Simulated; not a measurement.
A set of 12 reactions (group exchange), with CCSD(T)/CBS values in kJ/mol:

```json
{"reaction": "`CC[CH2][SnH3]` + `F[C]1=[CH][AlH]1` → `[SnH3][C]1=[CH][AlH]1` + `CCCF`", "ΔE": "-4.9"}
{"reaction": "`BSB(O)Cl` + `OC(O)CF` → `OB(Cl)CF` + `BSC(O)O`", "ΔE": "82.6"}
{"reaction": "`CC[O][Ga]([F])[Cl]` + `CC[SiH2]C` → `C[SiH2][Ga]([F])[Cl]` + `CCOCC`", "ΔE": "77.1"}
{"reaction": "`CC[O][Ga]([F])[Cl]` + `CCCC(C)(C)C` → `C[C](C)(C)[Ga]([F])[Cl]` + `CCCOCC`", "ΔE": "93.5"}
{"reaction": "`N[CH2][GeH2][OH]` + `O[SiH3]` → `O[SiH2][GeH2][OH]` + CH₃NH₂", "ΔE": "-17.8"}
{"reaction": "`Cl[SiH2]Cl` + `C=[CH][AlH][Cl]` → `C=[CH][AlH][SiH2]Cl` + Cl₂", "ΔE": "439.3"}
{"reaction": "`[Cl][AlH][Cl]` + `C#C[SiH3]` → `C#C[SiH2][AlH][Cl]` + HCl", "ΔE": "159.6"}
{"reaction": "`I[CH2][Al]1[CH2][CH2]1` + `FCI` → `FC(I)CI` + `[CH2]1[CH2][AlH]1`", "ΔE": "36.7"}
{"reaction": "`BB(C)F` + `CC(F)Br` → `CB(C)F` + `BC(F)Br`", "ΔE": "-80.3"}
{"reaction": "`[SiH3]B[CH2][InH2]` + `C=N` → `N=CB[SiH3]` + `[CH3][InH2]`", "ΔE": "81.6"}
{"reaction": "`BB(O)S` + CH₄ → `CB(O)S` + BH₃", "ΔE": "-20.2"}
{"reaction": "`BC(=O)CO` + CH₄ → `BC(C)=O` + CH₃OH", "ΔE": "24.8"}
```

Computed with an electronic-structure code on PBE0-D4/def2-TZVP structures; ΔE is electronic, products minus reactants. CBS: MP2 limit from def2 TZ/QZ plus the TZ coupled-cluster correction, frozen cores. This one scheme is used for every species. DFT in def2-TZVPP. B3LYP here is the variant with VWN-RPA as its local correlation; programs differ in this. def2 core potentials past Kr. For Br, Ga, Ge, I, In, Sn outer-core shells are correlated without core-valence functions, which leaves a few kJ/mol of doubt a bond. Scalar relativity is left out up to krypton. Each species was taken in one conformer, which may not be the lowest. Close contacts that the SMILES don't draw, and that count in the energies: Al···I 2.87 Å in `I[CH2][Al]1[CH2][CH2]1`; Br···B 2.28 Å in `BC(F)Br`; O···B 1.73 Å in `BC(=O)CO`; O···B 1.75 Å in `BC(C)=O`.

Q: Give the mean, mean absolute and largest difference (level minus CCSD(T)/CBS, kJ/mol) for: PBE0-D4, B3LYP-D4, ωB97X-V, ωB97M-V, PBE, PBE0, B3LYP, MP2/def2-TZVPP, SCS-MP2/def2-TZVPP, CCSD/def2-TZVPP, CCSD(T)/def2-TZVPP, HF/def2-QZVPP, MP2/def2-QZVPP, SCS-MP2/def2-QZVPP. (Best estimate.)

A: The calculation gave: 
```tsv
level	mean	mean absolute	largest
PBE0-D4	-5.8	8.3	-15.8
B3LYP-D4	-5.8	7.1	-19.7
ωB97X-V	-2.2	4.1	-20.0
ωB97M-V	-1.2	3.8	-9.8
PBE	-10.1	14.6	-34.0
PBE0	-6.4	8.8	-17.4
B3LYP	-6.9	8.5	-29.9
MP2/def2-TZVPP	4.7	7.3	26.2
SCS-MP2/def2-TZVPP	2.8	6.9	15.3
CCSD/def2-TZVPP	0.5	4.2	-15.4
CCSD(T)/def2-TZVPP	0.4	2.6	-7.1
HF/def2-QZVPP	0.5	14.8	-55.5
MP2/def2-QZVPP	4.5	7.0	25.2
SCS-MP2/def2-QZVPP	2.8	6.4	15.2
```

The largest T1 diagnostic in the set is 0.017, for `BC(C)=O` (customary mark 0.02).

CCSD(T)/CBS is a level of theory with its own doubt, and the functionals carry their triple-zeta basis error, so these figures describe this set and don't rank the functionals.

Wall times of runs on species here (2 to 23 atoms): PBE0-D4/def2-TZVPP single point (46 runs), 0.2 to 6.5 s each on 2 to 4 threads, plus one NVIDIA H100 GPU for 4 of the runs; CCSD(T)/def2-QZVPP single point (7 runs), 0.95 to 87 s each on 2 to 4 threads; wB97X-V/def2-TZVPP single point (46 runs), 0.6 to 16 s each on 2 to 4 threads, plus one NVIDIA H100 GPU for 4 of the runs; wB97M-V/def2-TZVPP single point (46 runs), 0.8 to 24 s each on 2 to 4 threads, plus one NVIDIA H100 GPU for 4 of the runs; PBE0-D4/def2-TZVP relaxation (46 runs), 0.65 s to 2.4 min each on 2 to 4 threads, plus one NVIDIA H100 GPU for 5 of the runs; PBE0-D4/def2-TZVP vibrational analysis (39 runs), 1.5 s to 4.7 min each on 2 to 4 threads, plus one NVIDIA H100 GPU for 3 of the runs. They ran on various AMD EPYC, Arm Neoverse and Intel Xeon processors (where recorded). Some hosts and some GPUs were shared with other jobs. The program was a development build.
